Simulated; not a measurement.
Reaction (redistribution): `C[SiH2]BO[SiH3]` + `OCBBr` → `OCBO[SiH3]` + `C[SiH2]BBr`

Calculated with an electronic-structure code (gas phase, PBE0-D4/def2-TZVP geometries, no zero-point term in ΔE). CCSD(T)/CBS adds triple-zeta CCSD(T) − MP2 to the extrapolated MP2 energy (def2 sets, frozen cores). Functionals use def2-TZVPP. B3LYP here is the variant with VWN-RPA as its local correlation; programs differ in this. For Br outer-core shells are correlated without core-valence functions, which leaves a few kJ/mol of doubt a bond. Scalar relativity is left out up to krypton. One conformer a species, not always the lowest.

**Question.** Is it downhill or uphill in electronic energy at CCSD(T)/CBS, and by how much? (Estimate.)

**Answer.** Computed: Downhill: ΔE = -4.3 kJ/mol.

**Question.** What do these levels give: r2SCAN-D4, ωB97M-V, PBE, PBE0, B3LYP, MP2/def2-TZVPP? (Best estimate.)

**Answer.** Computed: r2SCAN-D4 0.0, ωB97M-V -2.1, PBE 3.7, PBE0 0.3, B3LYP -1.5, MP2/def2-TZVPP -3.3 kJ/mol.

Largest T1 diagnostic among the species: 0.013.

From PBE to PBE0 (25 % exact exchange), in def2-TZVPP and without D4, ΔE moves by −3.4 kJ/mol. In def2-TZVPP, CCSD(T) changes the Hartree–Fock value by +7.5 kJ/mol (the triples alone add +1.6 kJ/mol) and MP2 changes it by +8.2 kJ/mol.

Wall-clock times of runs on species here (8 to 14 atoms): PBE0-D4/def2-TZVPP single point (4 runs), 1.8 to 4 s each; CCSD(T)/def2-TZVPP single point (4 runs), 68 s to 3.7 min each. They ran on 2 to 4 threads of various AMD EPYC, Arm Neoverse and Intel Xeon processors. The hosts were shared, and the program was a development build.
